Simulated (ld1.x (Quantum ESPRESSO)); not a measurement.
## Configuration tests for Es (Z = 99) (PAW)

- Element: einsteinium
- Generator: ld1.x (Quantum ESPRESSO) 7.5
- Type: PAW
- Functional: LDA (PZ)
- Relativity: fully relativistic
- Frozen core: [Xe] 4f14 5d10
- Valence charge: 21
- Reference configuration: 5f10 6s2 6p6 6d0 7s0 7p0 (charge +3)
- Partial waves: 6s (bound): rcut 1.80, rcutus 2.05 bohr; 7s (bound, empty): rcut 1.80, rcutus 2.05 bohr; 6p (bound): rcut 2.25, rcutus 2.70 bohr; 7p (bound, empty): rcut 2.25, rcutus 2.70 bohr; 6d (bound, empty): rcut 2.25, rcutus 2.60 bohr; 6d channel at -0.5 Ry: rcut 2.25, rcutus 2.60 bohr; 5f (bound): rcut 0.85, rcutus 0.95 bohr; 5f channel at -2.2 Ry: rcut 0.85, rcutus 0.95 bohr
- Local potential: all-electron potential smoothed inside 1.95 bohr (lloc = -1)
- Core correction: Bessel-smoothed model core, default radius (core density twice the valence density)
- Augmentation charge: BESSEL, radius 0.80 bohr

Open shells are filled in proportion to 2j + 1 (rel_dist='average').

Energies are relative to the spin-unpolarised reference configuration 5f10 6s2 6p6 6d0 7s0 7p0; without spin polarisation the order of configurations can differ from experiment. Not all tests gave a result: test run stopped at test 4 of 7 (negative rho).

```csv
valence configuration,charge,ΔE all-electron (eV),error AE − PS (meV)
5f11 6s2 6p6 6d0 7s2 7p0,0,-46.010,+176
5f11 6s2 6p6 6d0 7s1 7p0,+1,-39.053,+200
5f11 6s2 6p6 6d0 7s0 7p0,+2,-26.287,+224
```

Levels in the configuration 5f11 6s2 6p6 6d0 7s1 7p0:

```json
{"level": "5f j=5/2", "all-electron (eV)": "-12.348", "pseudo (eV)": "-12.574"}
{"level": "5f j=7/2", "all-electron (eV)": "-10.558", "pseudo (eV)": "-10.770"}
{"level": "6s j=1/2", "all-electron (eV)": "-64.921", "pseudo (eV)": "-64.869"}
{"level": "6p j=1/2", "all-electron (eV)": "-42.348", "pseudo (eV)": "-42.699"}
{"level": "6p j=3/2", "all-electron (eV)": "-28.479", "pseudo (eV)": "-28.705"}
{"level": "7s j=1/2", "all-electron (eV)": "-9.792", "pseudo (eV)": "-9.766"}
```

The ghost test of this file was not conclusive.

Run time: the run behind this needed 4 s of wall time on one thread (processor not recorded).
